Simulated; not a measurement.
Computed with an electronic-structure code on PBE0-D4/def2-TZVP structures; ΔE is electronic, products minus reactants. CCSD(T)/CBS adds triple-zeta CCSD(T) − MP2 to the extrapolated MP2 energy (def2 sets, frozen cores). This one scheme is used for every species. DFT in def2-TZVPP. B3LYP here is the variant with VWN-RPA as its local correlation; programs differ in this. For Ge outer-core shells are correlated without core-valence functions, which leaves a few kJ/mol of doubt a bond. Scalar relativity is left out up to krypton. One conformer a species, not always the lowest.

`F[CH]1[SiH2][GeH2]1` + NH₃ → `N[CH]1[SiH2][GeH2]1` + H–F  (substitution at a C–F bond)

```csv
level,ΔE (eV)
B3LYP-D4,-0.23
HF/def2-TZVPP,-0.20
HF/CBS(def2),-0.20
CCSD/CBS(def2),-0.37
```

Problem. What does CCSD(T)/CBS give? (Estimate.)

Solution. Computed: -0.38 eV. The listed levels differ from it by 0.15, 0.18, 0.18, 0.01 eV.

Largest T1 diagnostic among the species: 0.013.

From PBE to PBE0 (25 % exact exchange), in def2-TZVPP and without D4, ΔE moves by −0.08 eV. In def2-TZVPP, CCSD(T) changes the Hartree–Fock value by −0.16 eV (the triples alone add −0.01 eV) and MP2 changes it by −0.27 eV. The D4 term adds −0.08 eV with B3LYP and −0.04 eV with PBE0; it sums over pairs of atoms, weighted by their polarisabilities, and B3LYP, whose exchange is more repulsive, gets the larger term.

CCSD(T)/CBS has its own doubt, a few kJ/mol and more with outer-core shells, so smaller differences from it don't rank the levels.

Wall times of runs on species here (2 to 11 atoms): PBE0-D4/def2-TZVPP single point (4 runs), 0.15 to 2.9 s each; B3LYP-D4/def2-TZVPP single point (4 runs), 0.25 to 4.1 s each; PBE0-D4/def2-TZVP relaxation (4 runs), 0.76 to 27 s each; CCSD(T)/def2-TZVPP single point (4 runs), 0.25 s to 2 min each. They ran on 2 to 4 threads of various AMD EPYC and Arm Neoverse processors (where recorded). Some hosts were shared, and the program was a development build.
